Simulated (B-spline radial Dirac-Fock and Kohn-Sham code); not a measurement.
## Scattering functions of Cm⁴⁺

System: the Cm⁴⁺ ion in the configuration [Rn] 5f6, inside a Watson sphere of charge -4 and radius 2.7 Å (a model of the Madelung potential; inside it an electron's potential energy is raised by 21.3 eV).

Calculated with a radial B-spline solver, using relativistic Hartree-Fock (Dirac-Fock) wave functions, averaged over the configuration. f₀ is the Fourier transform of the spherical electron density, S the Waller-Hartree incoherent function, and s = sin θ/λ. The electron scattering factor follows from the Mott-Bethe formula f_e = 0.023934 Å⁻¹·(Z − f₀)/s².

```
s (Å⁻¹)      f₀       S  f_e (Å)
      0  92.000   0.000        –
   0.05  91.162   0.870   46.319
    0.1  88.786   3.135   17.267
   0.15  85.238   6.064   11.448
    0.2  80.993   9.067    8.980
   0.25  76.499  11.927    7.468
    0.3  72.093  14.642    6.358
   0.35  67.975  17.232    5.475
    0.4  64.223  19.674    4.753
   0.45  60.837  21.944    4.156
    0.5  57.777  24.055    3.659
    0.6  52.438  27.941    2.896
    0.7  47.882  31.547    2.350
    0.8  43.927  34.920    1.947
    0.9  40.470  38.058    1.641
      1  37.431  40.966    1.402
    1.1  34.733  43.636    1.212
    1.2  32.304  46.052    1.059
    1.4  28.053  50.144    0.830
    1.6  24.439  53.491    0.669
    1.8  21.413  56.404    0.551
      2  18.974  59.060    0.461
    2.5  15.049  64.925    0.310
      3  12.877  69.729    0.221
    3.5  11.172  73.410    0.166
      4   9.557  76.171    0.129
      5   6.947  80.047    0.085
      6   5.478  82.727    0.060
```

f₀ starts at the number of electrons, 92, and has fallen to half at s ≈ 0.75 Å⁻¹. The sum of ⟨r²⟩ over the electrons is 46.15 bohr². For an ion f_e diverges as s goes to zero, because of the net charge.
